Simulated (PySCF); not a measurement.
Several compounds and their computed core spectra got separated.

Theory: delta-SCF UKS SCAN, pcX-2 on the ionised atom, pcseg-1 elsewhere, spin-free X2C in PySCF 2.14.0. Geometries: PBE0-D3(BJ)/def2-SVP; isolated species, one conformer each.

Line lists (1s up to Mg, 2p3/2 beyond, nothing for As; areas count atoms within a level, one atom standing for each set equivalent by bonding):
1. C 1s: 290.19 eV; Si 2p3/2: 106.73 eV
2. C 1s: 292.56 (area 1), 294.76 (area 1) eV; O 1s: 540.45 eV; Cl 2p3/2: 207.05 eV
3. C 1s: 285.71 (area 1), 288.12 (area 1) eV; O 1s: 530.95 eV

Structures:
A. `[SiH3]/C=C\[SiH3]`
B. `O=C=CCl`
C. `O=C([O-])C[AsH2]`

Question: Match each list to its structure.

Answer: 
- 1 = A: no other candidate has this set of levels. C 1s: 290.19 alkene CH carbon (×2); Si 2p3/2: 106.73 SiH3 silicon (×2).
- 2 = B: no other candidate has this set of levels. C 1s: 292.56 outer carbon of cumulated double bonds, 294.76 central carbon of a ketene; O 1s: 540.45 oxygen bonded to C; Cl 2p3/2: 207.05 vinyl chlorine.
- 3 = C: no other candidate has this set of levels. C 1s: 285.71 sp3 carbon next to a carbonyl, 288.12 carboxylate carbon; O 1s: 530.95 carboxylate oxygen (×2).

The 2p values aren't plain energy differences: one relaxed spin-free 2p hole is combined with a matrix within the shell (ground-state 2p orbital-energy differences and spin–orbit coupling). 2p3/2, the mean of its two sublevels, lies a third of the splitting below the shell's mean and 2p1/2 two thirds above it; the statistical areas are 2:1. 1 of these hole states is spin-contaminated (⟨S²⟩ 0.87, against 0.75; counted from 0.85) and less certain.

Run times: 3 timed runs behind this (inputs of 5 to 12 atoms) needed 9.2 to 17 s of wall time each, on one thread of AMD EPYC 7R43 (where recorded). Some hosts were shared with other jobs.
